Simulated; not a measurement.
`[SiH3]NC(Cl)=[Se]` + `C[AsH]C` → `C[As](C)[SiH3]` + `NC(Cl)=[Se]` at 298.15 K and 1 bar (ligand exchange at the Si–N bond).

Program: an electronic-structure code. Geometries: PBE0-D4/def2-TZVP. ΔE: electronic, gas phase. CCSD(T)/CBS is the MP2 limit (def2-TZVPP, def2-QZVPP) plus CCSD(T) − MP2 in def2-TZVPP, frozen cores. For As, Se outer-core shells are correlated without core-valence functions, which leaves a few kJ/mol of doubt a bond. Scalar relativity is left out up to krypton. One conformer a species, not always the lowest.

```tsv
species	CCSD(T)/CBS energy (Eh)	H − E (kJ/mol)	S (J/(mol·K))
`[SiH3]NC(Cl)=[Se]`	-3244.72566	150.7	354.7
`C[AsH]C`	-2315.32263	231.9	309.2
`C[As](C)[SiH3]`	-2605.61324	283.9	368.3
`NC(Cl)=[Se]`	-2954.42713	104.5	307.8
```

H − E and S are ideal-gas, rigid-rotor, harmonic terms from PBE0-D4/def2-TZVP, for one conformer and one mirror image of each species. 1 Eh = 2625.50 kJ/mol, R = 8.31446 J/(mol·K).

By hand: ΔE, ΔH, ΔS and ΔG.

ΔE = (-2605.61324) + (-2954.42713) − (-3244.72566) − (-2315.32263) = 0.00792 Eh = 20.8 kJ/mol. Δ(H − E) = 283.9 + 104.5 − 150.7 − 231.9 = 5.8, so ΔH = 26.6 kJ/mol. ΔS = 368.3 + 307.8 − 354.7 − 309.2 = 12.2 J/(mol·K). ΔG = 26.6 − 298.15 × (12.2)/1000 = 23.0 kJ/mol.

By hand: the equilibrium constant, and the temperature at which ΔG would vanish if ΔH and ΔS stayed fixed.

log₁₀ K = −ΔG/(RT ln 10) = -4.0. ΔG = 0 at ΔH/ΔS = 2180 K, though so small a ΔS makes that figure unsure.

The number of gas molecules stays the same, so ΔS is small and ΔH decides. A doubt of 5 kJ/mol in ΔE shifts log₁₀ K by 0.9 here. Other conformers and mirror images would add mixing entropy, several J/(mol·K) or more a flexible species. These are equilibria of isolated gas molecules and say nothing of rates. Largest T1 diagnostic: 0.016 (customary marks: 0.02 for closed shells, 0.045 for open ones).

Wall times of runs on species here (6 to 13 atoms): PBE0-D4/def2-TZVPP single point (4 runs), 2.8 to 5.5 s each; PBE0-D4/def2-TZVP relaxation (4 runs), 24 to 51 s each; MP2/def2-QZVPP single point (4 runs), 16 to 35 s each; PBE0-D4/def2-TZVP vibrational analysis (4 runs), 84 s to 3.1 min each; CCSD(T)/def2-TZVPP single point (4 runs), 62 s to 4.8 min each. They ran on 2 to 4 threads of AMD EPYC 7B13 or Arm Neoverse V1 (where recorded). Some hosts were shared, so the times are rough. The program was a development build.
